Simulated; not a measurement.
A set of 12 reactions (ligand exchange), with CCSD(T)/CBS values in kJ/mol:

| reaction | ΔE |
| --- | --- |
| `O[SiH2]OP` + `N=C(F)F` → `FC(F)=NP` + `O[SiH2]O` | 11.0 |
| `[NH2][Ga]([NH2])[F]` + HCl → `[NH2][Ga]([F])[Cl]` + NH₃ | -75.8 |
| `C=[CH][AlH][SiH2]Cl` + HCl → `C=[CH][AlH][Cl]` + `[SiH3]Cl` | -168.8 |
| `[OH][In]([SH])[Br]` + HCl → `[OH][In]([SH])[Cl]` + HBr | 20.8 |
| `B[SiH](N)Cl` + `O[SiH3]` → `N[SiH](Cl)O[SiH3]` + BH₃ | -154.4 |
| `C[S][GeH2][SiH3]` + HCl → `[SiH3][GeH2][Cl]` + CH₃SH | -22.6 |
| `[NH2][In]([F])[Br]` + H₂S → `[NH2][In]([F])[SH]` + HBr | 40.8 |
| `CC[N](C)[Hf]([F])([F])[F]` + CH₃SH → `C[S][Hf]([F])([F])[F]` + `CCNC` | -16.7 |
| `OB[SiH2][SiH2]F` + `[OH][SnH3]` → `OB[O][SnH3]` + `F[SiH2][SiH3]` | -167.7 |
| `C[CH]([SiH3])[SnH3]` + `OCF` → `FC[O][SnH3]` + `CC[SiH3]` | -36.6 |
| `[OH][Ga]([SH])[SiH2]F` + NH₃ → `[NH2][Ga]([SH])[SiH2]F` + H₂O | 12.1 |
| `[CH3][Mo](=[NH])(=[NH])[Cl]` + HCl → `[NH]=[Mo](=[NH])([Cl])[Cl]` + CH₄ | -137.0 |

Calculated with an electronic-structure code (gas phase, PBE0-D4/def2-TZVP geometries, no zero-point term in ΔE). CCSD(T)/CBS is the MP2 limit (def2-TZVPP, def2-QZVPP) plus CCSD(T) − MP2 in def2-TZVPP, frozen cores. This one scheme is used for every species. Functionals use def2-TZVPP. B3LYP here is the variant with VWN-RPA as its local correlation; programs differ in this. Elements past krypton have def2 core potentials. For Br, Ga, Ge, Hf, In, Mo, Sn outer-core shells are correlated without core-valence functions, which leaves a few kJ/mol of doubt a bond. Scalar relativity is left out up to krypton. One conformer a species, not always the lowest. Close contacts that the SMILES don't draw, and that count in the energies: Cl···B 2.18 Å in `B[SiH](N)Cl`; H···Hf 2.70 Å in `C[S][Hf]([F])([F])[F]`.

(1) Give the mean, mean absolute and largest difference (level minus CCSD(T)/CBS, kJ/mol) for: ωB97X-V, r2SCAN, PBE0, B3LYP, HF/def2-TZVPP, MP2/def2-TZVPP, SCS-MP2/def2-TZVPP, CCSD/def2-TZVPP, CCSD(T)/def2-TZVPP, MP2/def2-QZVPP, SCS-MP2/def2-QZVPP, HF/CBS(def2), MP2/CBS(def2), CCSD/CBS(def2). (Best estimate.)

The largest T1 diagnostic in the set is 0.021, for `[CH3][Mo](=[NH])(=[NH])[Cl]` (customary mark 0.02).

CCSD(T)/CBS is a level of theory with its own doubt, and the functionals carry their triple-zeta basis error, so these figures describe this set and don't rank the functionals.

Results:

(1) The program gave:
```
             level   mean  mean absolute  largest
           ωB97X-V   -1.2            3.3     -9.3
            r2SCAN   -1.8            6.8     19.4
              PBE0    1.4            7.7     31.3
             B3LYP   -3.1            6.2    -16.3
     HF/def2-TZVPP  -12.5           18.3    -59.4
    MP2/def2-TZVPP   -2.2            4.7    -14.4
SCS-MP2/def2-TZVPP   -3.2            5.3    -12.3
   CCSD/def2-TZVPP   -0.5            3.4     -8.6
CCSD(T)/def2-TZVPP    0.7            2.0      4.6
    MP2/def2-QZVPP   -2.8            4.3    -16.5
SCS-MP2/def2-QZVPP   -4.0            5.3    -13.9
      HF/CBS(def2)  -13.1           19.2    -62.6
     MP2/CBS(def2)   -2.9            4.2    -17.7
    CCSD/CBS(def2)   -1.2            2.5     -9.5
```

Wall times of runs on species here (2 to 16 atoms): PBE0-D4/def2-TZVPP single point (41 runs), 0.2 to 6.5 s each on 2 to 4 threads, plus one NVIDIA H100 GPU for 3 of the runs; wB97X-V/def2-TZVPP single point (41 runs), 0.45 to 19 s each on 2 to 4 threads, plus one NVIDIA H100 GPU for 3 of the runs; CCSD(T)/def2-QZVPP single point (13 runs), 0.95 s to 1.9 min each on 2 to 4 threads, plus one NVIDIA H100 GPU for 3 of the runs; PBE0-D4/def2-TZVP relaxation (41 runs), 0.6 s to 3 min each on 2 to 4 threads, plus one NVIDIA H100 GPU for 5 of the runs; CCSD(T)/def2-TZVPP single point (41 runs), 0.25 s to 6 min each on 2 to 4 threads, plus one NVIDIA H100 GPU for 7 of the runs; PBE0-D4/def2-TZVP vibrational analysis (32 runs), 0.8 s to 3.4 min each on 2 to 4 threads, plus one NVIDIA H100 GPU for 2 of the runs. They ran on various AMD EPYC, Arm Neoverse and Intel Xeon processors (where recorded). Some hosts and some GPUs were shared, so the times are rough. The program was a development build.
